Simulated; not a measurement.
All-electron atom: the phosphorus ion P4+ in [Ne] 3s1. Method: scalar-relativistic Kohn-Sham, BLYP, spin-unpolarised, spherical densities, point nucleus; computed with a radial shooting solver on a logarithmic mesh with Libxc functionals.

Unscreened Slater integrals over Kohn-Sham orbitals (eV).

\begin{tabular}{lr}
integral & value \\ \hline
F0(3s,3s) & 15.324 \\
F0(3s,2p) & 20.224 \\
G1(3s,2p) & 1.7237 \\
F0(3s,2s) & 20.038 \\
G0(3s,2s) & 1.3696 \\
F0(3s,1s) & 22.393 \\
G0(3s,1s) & 0.70989 \\
F0(2p,2p) & 51.955 \\
F2(2p,2p) & 23.959 \\
F0(2p,2s) & 49.374 \\
G1(2p,2s) & 29.339 \\
F0(2p,1s) & 72.904 \\
G1(2p,1s) & 10.260 \\
F0(2s,2s) & 47.678 \\
F0(2s,1s) & 67.378 \\
G0(2s,1s) & 5.5240 \\
F0(1s,1s) & 247.29 \\
\end{tabular}

The run behind this took 0.05 s of wall time on one thread of Arm Neoverse V2. The host was shared with other jobs.
